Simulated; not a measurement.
Species: F+. Configuration: [He] 2p4 3d2 (not the ground configuration).

Method: scalar-relativistic Kohn-Sham, exchange-only B88, spin-polarised, spherical densities, point nucleus; open shells are filled with parallel spins first; computed with a radial shooting solver on a logarithmic mesh with Libxc functionals.

Energy parts (hartree):
| part | energy |
|---|---|
| total | -94.88858 |
| kinetic | 95.05327 |
| electron-nucleus | -217.33873 |
| Hartree | 36.04997 |
| exchange | -8.65309 |

Orbitals (lengths in bohr, moments of r in powers of bohr; r(max) is where P^2 peaks; r(90%) holds 90 % of the orbital's charge):
1s up: occ. 1; eigenvalue (hartree) -26.49711; r(max) 0.1142; r(90%) 0.316
1s down: occ. 1; eigenvalue (hartree) -26.41937; r(max) 0.1141; r(90%) 0.314
2s up: occ. 0; eigenvalue (hartree) -2.71946; r(max) 0.7192; r(90%) 1.38
2s down: occ. 0; eigenvalue (hartree) -2.47051; r(max) 0.7270; r(90%) 1.41
2p up: occ. 3; eigenvalue (hartree) -2.04020; r(max) 0.6264; r(90%) 1.39
2p down: occ. 1; eigenvalue (hartree) -1.78423; r(max) 0.6361; r(90%) 1.44
3p up: occ. 0; eigenvalue (hartree) -0.38051; r(max) 2.732; r(90%) 4.70
3d up: occ. 2; eigenvalue (hartree) -0.21536; r(max) 3.031; r(90%) 5.73

The highest occupied level is 3d up at -5.860 eV. The configuration is held as typed, so some empty levels lie below it. The density falls to 0.001 e/bohr^3 at r = 4.86 bohr.

Run time: the calculation behind this took 0.08 s of wall time on one thread (processor not recorded).
